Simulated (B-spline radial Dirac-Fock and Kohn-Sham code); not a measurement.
X-ray scattering factor of Ra⁷⁺

System: radium as Ra⁷⁺, [Xe] 4f14 5d10 6s2 6p1.

Input of the calculation (task.json; shells as n, l, electrons):

```json
{"items": [{
  "Z": 88,
  "q": 7,
  "cfg": [[1, 0, 2], [2, 0, 2], [2, 1, 6], [3, 0, 2], [3, 1, 6], [3, 2, 10], [4, 0, 2], [4, 1, 6], [4, 2, 10], [4, 3, 14], [5, 0, 2], [5, 1, 6], [5, 2, 10], [6, 0, 2], [6, 1, 1]],
  "A": 226,
  "rrms": 5.7211,
  "do": ["scatter"],
  "s": [0.0, 0.05, 0.1, 0.15, 0.2, 0.25, 0.3, 0.35, 0.4, 0.45, 0.5, 0.6, 0.7, 0.8, 0.9, 1.0, 1.1, 1.2, 1.4, 1.6, 1.8, 2.0, 2.5, 3.0, 3.5, 4.0, 5.0, 6.0],
  "pz": [0, 0.1, 0.2, 0.3, 0.4, 0.5, 0.6, 0.8, 1.0, 1.2, 1.4, 1.6, 1.8, 2.0, 2.5, 3.0, 4.0, 5.0, 7.0, 10.0, 15.0, 20.0, 30.0, 40.0, 60.0, 100.0],
  "hv_scatter": [1000, 2000, 5000, 17479.3, 20000, 30000, 50000, 100000]
}]}
```

Run with: `python xray_run.py task.json out`

The computed values come from a B-spline atomic structure program: configuration-average Dirac-Fock orbitals. f₀ is the Fourier transform of the spherical electron density, S the Waller-Hartree incoherent function, and s = sin θ/λ.

```
s (Å⁻¹)      f₀       S
      0  81.000   0.000
   0.05  80.425   0.594
    0.1  78.774   2.197
   0.15  76.247   4.389
    0.2  73.112   6.759
   0.25  69.641   9.065
    0.3  66.062  11.247
   0.35  62.538  13.333
    0.4  59.169  15.362
   0.45  56.003  17.350
    0.5  53.061  19.293
    0.6  47.836  23.013
    0.7  43.402  26.501
    0.8  39.619  29.740
    0.9  36.339  32.680
      1  33.437  35.285
    1.1  30.823  37.579
    1.2  28.444  39.627
    1.4  24.313  43.240
    1.6  21.004  46.451
    1.8  18.477  49.382
      2  16.614  52.081
    2.5  13.701  57.852
      3  11.643  62.152
    3.5   9.731  65.250
      4   8.058  67.581
      5   5.870  70.957
      6   4.837  73.304
```

f₀ starts at the number of electrons, 81, and has fallen to half at s ≈ 0.78 Å⁻¹. The sum of ⟨r²⟩ over the electrons is 31.56 bohr².
